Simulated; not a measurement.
Problem. All-electron atom: Ra II in [Rn] 7s1 (the NIST ground configuration). All-electron calculation, Dirac Kohn-Sham, PBE, spin-unpolarised, spherical densities, point nucleus. Program: a radial shooting solver on a logarithmic mesh with Libxc functionals. Some entries of the table are withheld. Estimate them.

| orbital | occ. | eigenvalue (eV) | <r^2> (bohr^2) |
|---|---|---|---|
| 1s1/2 | 2 | -104028.9 | 0.0002958 |
| 2s1/2 | 2 | -19102.04 | 0.004392 |
| 2p1/2 | 2 | -18388.26 | 0.003055 |
| 2p3/2 | 4 | -15311.58 | 0.004227 |
| 3s1/2 | 2 | -4741.409 | 0.02841 |
| 3p1/2 | 2 | -4418.462 | 0.02565 |
| 3p3/2 | 4 | -3718.075 | 0.03185 |
| 3d3/2 | 4 | -3200.205 | (1) |
| 3d5/2 | 6 | -3055.052 | (2) |
| 4s1/2 | 2 | -1167.254 | 0.1334 |
| 4p1/2 | 2 | (3) | 0.1340 |
| 4p3/2 | 4 | (4) | 0.1628 |
| 4d3/2 | 4 | -615.6671 | 0.1647 |
| 4d5/2 | 6 | -582.5679 | 0.1742 |
| 4f5/2 | 6 | (5) | 0.1749 |
| 4f7/2 | 8 | (6) | 0.1799 |
| 5s1/2 | 2 | -247.0213 | 0.5997 |
| 5p1/2 | 2 | -193.8355 | 0.6631 |
| 5p3/2 | 4 | -154.7449 | 0.8105 |
| 5d3/2 | 4 | -77.7860 | 1.092 |
| 5d5/2 | 6 | -72.2391 | 1.163 |
| 6s1/2 | 2 | -40.4051 | 3.143 |
| 6p1/2 | 2 | (7) | 4.107 |
| 6p3/2 | 4 | (8) | 5.255 |
| 7s1/2 | 1 | -7.6969 | (9) |

Solution. 
(1) 3d3/2 <r^2> (bohr^2): 0.02405
(2) 3d5/2 <r^2> (bohr^2): 0.02571
(3) 4p1/2 eigenvalue (eV): -1023.999
(4) 4p3/2 eigenvalue (eV): -845.7047
(5) 4f5/2 eigenvalue (eV): -281.4904
(6) 4f7/2 eigenvalue (eV): -273.2613
(7) 6p1/2 eigenvalue (eV): -26.3522
(8) 6p3/2 eigenvalue (eV): -20.6786
(9) 7s1/2 <r^2> (bohr^2): 20.75

Run time: the calculation behind this took 0.17 s on one thread (processor not recorded).
